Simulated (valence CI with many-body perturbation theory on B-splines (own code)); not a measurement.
## Forbidden lines of Db³³⁺

Calculated by valence CI with perturbative core correlation (CI+MBPT): four valence electrons over a frozen Dirac-Fock core [Xe] 4f14, a basis of 9 s, 9 p, 10 d, 8 f, 5 g, 3 h, 1 i functions for each j, with the one-electron correlation potential Σ1 (screened to all orders), the two-electron term Σ2, the three-electron term Σ3, Breit, model QED; selected single and double excitations, second order for the rest (own B-spline code, finite nucleus).

The last digits are not significant, and no measured levels were compared; by estimate large intervals hold to a few tenths of a per cent, small ones and those within an open d or f shell to about a per cent. The list stops below the first excitations out of the core. Only levels of the ground parity were solved; by the run's estimate the other parity begins above the list, which can be wrong where configurations are misplaced.

Lines 51 to 100 of 112 in falling wavelength, among levels below 112.20 eV, chosen from the decays that carry over 1 % of a level's rate. Wavelengths and rates use the calculated energies. Electric multipoles are in the length gauge, E1 and E2 with the static RPA response of the core. S is in atomic units (e²a₀⁴ for E2 and M2, e²a₀⁶ for E3), for M1 in squared Bohr magnetons. Weak lines are less certain than strong ones. Lines between different terms over intervals too small for the method are left out, as are lines whose strength nearly cancels. The highest levels of a list are the least certain.

Levels are named by their leading jj configuration (3d3/2^4 stands for four electrons in 3d with j = 3/2), which in mixed levels can hold well under half, so a name can repeat and another be missing. Letters in brackets count levels of one name in rising energy.

| λ vac (Å) | Upper | Lower | Type | A (s⁻¹) | S (a.u.) |
| --- | --- | --- | --- | --- | --- |
| 471.6 | (5d3/2^2 5d5/2^2) J=0 [a] | (5d3/2^3 5d5/2) J=1 | M1 | 3.86e+05 | 1.50e+00 |
| 470.6 | (5d3/2 5d5/2^3) J=4 [a] | (5d3/2^2 5d5/2^2) J=4 [a] | M1 | 2.42e+05 | 8.41e+00 |
| 470.4 | (5d3/2 5d5/2^3) J=4 [b] | (5d3/2^2 5d5/2^2) J=4 [c] | M1 | 5.60e+04 | 1.94e+00 |
| 469.7 | (5d3/2^2 5d5/2^2) J=6 | (5d3/2^3 5d5/2) J=4 | E2 | 1.13e+02 | 3.01e-02 |
| 468.3 | (5d3/2^2 5d5/2^2) J=2 [b] | (5d3/2^3 5d5/2) J=3 | M1 | 1.01e+03 | 1.92e-02 |
| 466.0 | (5d3/2^2 5d5/2^2) J=3 [b] | (5d3/2^3 5d5/2) J=2 | M1 | 3.01e+03 | 7.90e-02 |
| 462.7 | (5d5/2^4) J=2 | (5d3/2 5d5/2^3) J=3 [b] | M1 | 3.38e+04 | 6.21e-01 |
| 461.2 | (5d3/2 5d5/2^3) J=3 [b] | (5d3/2^2 5d5/2^2) J=2 [b] | M1 | 3.93e+04 | 1.00e+00 |
| 459.7 | (5d5/2^4) J=4 | (5d3/2 5d5/2^3) J=5 | M1 | 5.84e+04 | 1.89e+00 |
| 459.4 | (5d3/2 5d5/2^3) J=2 [a] | (5d3/2^2 5d5/2^2) J=3 [b] | M1 | 8.94e+04 | 1.61e+00 |
| 459.1 | (5d3/2 5d5/2^3) J=5 | (5d3/2^2 5d5/2^2) J=5 | M1 | 5.18e+04 | 2.05e+00 |
| 457.2 | (5d3/2 5d5/2^3) J=1 [b] | (5d3/2^2 5d5/2^2) J=2 [c] | M1 | 8.06e+04 | 8.57e-01 |
| 456.7 | (5d3/2 5d5/2^3) J=3 [b] | (5d3/2^2 5d5/2^2) J=4 [b] | M1 | 3.00e+04 | 7.42e-01 |
| 454.2 | (5d3/2^2 5d5/2^2) J=3 [b] | (5d3/2^3 5d5/2) J=4 | M1 | 8.09e+04 | 1.97e+00 |
| 453.8 | (5d3/2 5d5/2^3) J=3 [c] | (5d3/2^2 5d5/2^2) J=2 [c] | M1 | 5.94e+04 | 1.44e+00 |
| 453.3 | (5d3/2 5d5/2^3) J=6 | (5d3/2^2 5d5/2^2) J=5 | M1 | 8.75e+04 | 3.93e+00 |
| 453.3 | (5d3/2^2 5d5/2^2) J=2 [b] | (5d3/2^3 5d5/2) J=2 | M1 | 4.37e+04 | 7.54e-01 |
| 451.9 | (5d5/2^4) J=2 | (5d3/2 5d5/2^3) J=2 [a] | M1 | 1.28e+05 | 2.19e+00 |
| 448.7 | (5d3/2 5d5/2^3) J=3 [b] | (5d3/2^2 5d5/2^2) J=3 [b] | M1 | 8.74e+04 | 2.05e+00 |
| 447.5 | (5d3/2 5d5/2^3) J=3 [a] | (5d3/2^2 5d5/2^2) J=2 [a] | M1 | 2.20e+05 | 5.13e+00 |
| 446.3 | (5d3/2^2 5d5/2^2) J=4 [b] | (5d3/2^3 5d5/2) J=4 | M1 | 7.55e+02 | 2.24e-02 |
| 444.9 | (5d3/2 5d5/2^3) J=2 [a] | (5d3/2^2 5d5/2^2) J=1 | M1 | 3.32e+04 | 5.42e-01 |
| 441.0 | (5d3/2^3 5d5/2) J=2 | (5d3/2^4) J=0 | E2 | 5.56e+02 | 4.14e-02 |
| 436.1 | (5d3/2 5d5/2^3) J=2 [b] | (5d3/2^2 5d5/2^2) J=2 [c] | M1 | 9.25e+04 | 1.42e+00 |
| 432.5 | (5d3/2 5d5/2^3) J=5 | (5d3/2^2 5d5/2^2) J=4 [a] | M1 | 3.23e+04 | 1.07e+00 |
| 426.8 | (5d3/2 5d5/2^3) J=1 [a] | (5d3/2^2 5d5/2^2) J=0 [a] | M1 | 1.71e+05 | 1.48e+00 |
| 426.6 | (5d5/2^4) J=4 | (5d3/2 5d5/2^3) J=3 [a] | M1 | 1.50e+05 | 3.88e+00 |
| 425.9 | (5d3/2 5d5/2^3) J=1 [a] | (5d3/2^2 5d5/2^2) J=2 [a] | M1 | 1.91e+05 | 1.65e+00 |
| 423.2 | (5d5/2^4) J=4 | (5d3/2 5d5/2^3) J=4 [a] | M1 | 2.38e+05 | 6.01e+00 |
| 412.8 | (5d3/2^2 5d5/2^2) J=2 [c] | (5d3/2^3 5d5/2) J=3 | M1 | 1.39e+05 | 1.82e+00 |
| 411.4 | (5d5/2^4) J=2 | (5d3/2 5d5/2^3) J=1 [a] | M1 | 1.71e+05 | 2.21e+00 |
| 408.0 | (5d3/2 5d5/2^3) J=2 [a] | (5d3/2^2 5d5/2^2) J=3 [a] | M1 | 7.75e+04 | 9.76e-01 |
| 407.2 | (5d3/2 5d5/2^3) J=0 | (5d3/2^2 5d5/2^2) J=1 | M1 | 1.76e+05 | 4.41e-01 |
| 404.2 | (5d3/2 5d5/2^3) J=1 [b] | (5d3/2^2 5d5/2^2) J=2 [b] | M1 | 5.81e+03 | 4.27e-02 |
| 401.1 | (5d3/2^2 5d5/2^2) J=2 [c] | (5d3/2^3 5d5/2) J=2 | M1 | 4.84e+04 | 5.78e-01 |
| 399.6 | (5d3/2 5d5/2^3) J=3 [b] | (5d3/2^2 5d5/2^2) J=3 [a] | M1 | 2.35e+04 | 3.90e-01 |
| 398.1 | (5d3/2 5d5/2^3) J=3 [c] | (5d3/2^2 5d5/2^2) J=4 [b] | M1 | 9.59e+03 | 1.57e-01 |
| 395.9 | (5d3/2 5d5/2^3) J=3 [b] | (5d3/2^2 5d5/2^2) J=4 [a] | M1 | 2.63e+04 | 4.23e-01 |
| 395.3 | (5d3/2^2 5d5/2^2) J=4 [c] | (5d3/2^3 5d5/2) J=3 | M1 | 5.03e+04 | 1.04e+00 |
| 393.1 | (5d5/2^4) J=2 | (5d3/2 5d5/2^3) J=3 [a] | M1 | 1.24e+05 | 1.39e+00 |
| 389.9 | (5d3/2^2 5d5/2^2) J=2 [b] | (5d3/2^3 5d5/2) J=1 | M1 | 5.91e+03 | 6.49e-02 |
| 387.6 | (5d3/2 5d5/2^3) J=2 [b] | (5d3/2^2 5d5/2^2) J=2 [b] | M1 | 5.59e+03 | 6.03e-02 |
| 387.6 | (5d3/2 5d5/2^3) J=4 [b] | (5d3/2^2 5d5/2^2) J=3 [b] | M1 | 5.79e+04 | 1.13e+00 |
| 383.8 | (5d3/2 5d5/2^3) J=1 [b] | (5d3/2^2 5d5/2^2) J=1 | M1 | 4.24e+04 | 2.67e-01 |
| 382.1 | (5d3/2 5d5/2^3) J=3 [b] | (5d3/2^2 5d5/2^2) J=2 [a] | M1 | 5.25e+03 | 7.60e-02 |
| 378.8 | (5d3/2 5d5/2^3) J=2 [b] | (5d3/2^2 5d5/2^2) J=3 [b] | M1 | 1.66e+04 | 1.67e-01 |
| 368.9 | (5d3/2 5d5/2^3) J=2 [b] | (5d3/2^2 5d5/2^2) J=1 | M1 | 3.78e+04 | 3.52e-01 |
| 364.5 | (5d3/2 5d5/2^3) J=4 [b] | (5d3/2^2 5d5/2^2) J=5 | M1 | 6.91e+04 | 1.12e+00 |
| 355.5 | (5d3/2^2 5d5/2^2) J=2 [d] | (5d3/2^3 5d5/2) J=3 | M1 | 2.67e+03 | 2.22e-02 |
| 355.5 | (5d3/2^2 5d5/2^2) J=2 [d] | (5d3/2^3 5d5/2) J=3 | E2 | 1.17e+03 | 2.96e-02 |

The calculation behind this took 2.5 min of wall time on one thread of Arm Neoverse V1. The host was shared with other jobs.
